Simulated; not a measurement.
C2H5BCl2, SMILES `BCC(Cl)Cl`. Charge 0, multiplicity 1. All single points use the PBE0-D4/def2-TZVP geometry. It is one conformer, not always the lowest.

```xyz
10

B    -1.481    0.296    0.009
C    -0.131   -0.303   -0.485
C     1.061   -0.030    0.393
Cl    1.412    1.716    0.419
Cl    2.500   -0.933   -0.132
H    -2.420    0.308   -0.729
H    -1.615    0.681    1.134
H     0.093   -0.029   -1.521
H    -0.305   -1.392   -0.517
H     0.886   -0.314    1.428
```

Problem. What is the dipole moment at r2SCAN/def2-TZVPP? (Estimate.)

Solution. The program gave: 1.86 D, with components (-1.55, -1.02, 0.02) D in this frame, pointing from negative to positive charge.

Problem. And with PBE, B3LYP, ωB97M-V? (Estimate.)

Solution. Computed: PBE 1.70 D, B3LYP 1.80 D, ωB97M-V 1.80 D.

Problem. Give the Mulliken charges with r2SCAN, ωB97M-V, B3LYP in def2-TZVPP. (An estimate is asked.)

Solution. Computed: 
```json
{"atom": "B1", "r2SCAN": "-0.02", "ωB97M-V": "-0.19", "B3LYP": "-0.10"}
{"atom": "C2", "r2SCAN": "-0.10", "ωB97M-V": "-0.19", "B3LYP": "-0.14"}
{"atom": "C3", "r2SCAN": "0.14", "ωB97M-V": "-0.04", "B3LYP": "0.06"}
{"atom": "Cl4", "r2SCAN": "-0.13", "ωB97M-V": "-0.08", "B3LYP": "-0.12"}
{"atom": "Cl5", "r2SCAN": "-0.14", "ωB97M-V": "-0.08", "B3LYP": "-0.12"}
{"atom": "H6", "r2SCAN": "0.01", "ωB97M-V": "0.09", "B3LYP": "0.05"}
{"atom": "H7", "r2SCAN": "0.02", "ωB97M-V": "0.09", "B3LYP": "0.05"}
{"atom": "H8", "r2SCAN": "0.07", "ωB97M-V": "0.13", "B3LYP": "0.10"}
{"atom": "H9", "r2SCAN": "0.06", "ωB97M-V": "0.11", "B3LYP": "0.09"}
{"atom": "H10", "r2SCAN": "0.09", "ωB97M-V": "0.16", "B3LYP": "0.14"}
```

B3LYP here is the variant with VWN-RPA as its local correlation; programs differ in this.

Wall-clock times of runs on this molecule (10 atoms): PBE0-D4/def2-TZVPP single point, 3.3 s; B97M-V/def2-TZVPP single point, 11 s; wB97M-V/def2-TZVPP single point, 12 s; PBE0-D4/def2-TZVP relaxation, 34 s; PBE0-D4/def2-TZVP vibrational analysis, 2.4 min. They ran on 4 threads of Arm Neoverse V1. The hosts were shared with other jobs. The program was a development build.
